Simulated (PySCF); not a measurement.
NICS in rings of unrelated molecules.

Definitions: NICS(0) = −σiso at the ring centroid; NICS(1) = −σiso and NICS(1)zz = −σzz at ±1 Å along the ring normal z. Level: GIAO PBE0/pcSseg-1 (PySCF, non-relativistic, gas phase) on the PBE0-D3(BJ)/def2-SVP geometries, one conformer each. Spin–orbit coupling is left out although an atom past zinc is present. Atom numbers follow the mapped SMILES.

Problem. Order these rings by mean NICS(1)zz, lowest (most negative) first (ppm).
A. ring C2–C3–C4–P5–C6–C8 in `[CH3:1][c:2]1[cH:3][cH:4][p:5][c:6]([CH3:7])[c:8]1[CH3:9]`
B. ring P3–C4–C5–C6–C8–C9 in `[CH2:1]=[CH:2][P:3]1[CH:4]=[CH:5][CH:6]([CH3:7])[CH:8]=[CH:9]1`
C. ring C4–C5–C6–C7–C8–C9 in `[CH3:1][P:2]([CH3:3])[c:4]1[cH:5][cH:6][cH:7][cH:8][cH:9]1`
D. ring B4–N5–B6–N7–B8–N9 in `[CH3:1][O:2][CH2:3][B:4]1[NH:5][BH:6][NH:7][BH:8][NH:9]1`
E. ring N5–C6–C7–N8–C13 in `[CH3:1][C:2]([CH3:3])([CH3:4])[n:5]1[cH:6][cH:7][n:8]([C:9]([CH3:10])([CH3:11])[CH3:12])[c:13]1=[Se:14]`

Solution. C (-27.9), A (-24.8), E (-19.3), D (-5.3), B (2.0).

```
                        SMILES                                                             ring  NICS(0)  NICS(1)  NICS(1)zz  HOMA  rms pucker (Å)  ring atoms with four or more neighbours
                 CP(C)c1ccccc1                 6-membered carbocycle; formal bonds all aromatic     -8.2    -11.3      -27.9  0.98            0.01                                        0
                 Cc1ccpc(C)c1C                6-membered ring with P; formal bonds all aromatic     -7.3    -10.3      -24.8  0.88            0.00                                        0
CC(C)(C)n1ccn(C(C)(C)C)c1=[Se]  5-membered ring with 2 N; bonds drawn aromatic by RDKit's count    -11.3     -8.7      -19.3  0.78            0.00                                        0
                   COCB1NBNBN1        6-membered ring with 3 B and 3 N; formal bonds all single     -2.7     -3.3       -5.3     –            0.00                                        0
              C=CP1C=CC(C)C=C1          6-membered ring with P; formal bonds 2 double, 4 single      0.5     -1.3        2.0     –            0.11                                        1
```

NICS(0) gives another order. The isotropic NICS(1) gives the same order. HOMA uses Krygowski's 1993 parameters; it is left out where a ring has a four-coordinate atom, a triple bond, no multiple bond or a kind of bond without parameters. NICS(1) and NICS(1)zz are means over the two faces.

Run times: 5 timed runs behind this (PBE0/pcSseg-1 NMR shielding; inputs of 19 to 34 atoms) took 26 s to 3.2 min of wall time each (median 72 s), on one thread of various AMD EPYC and Arm Neoverse processors (where recorded). Some hosts were shared with other jobs, which can slow a run.
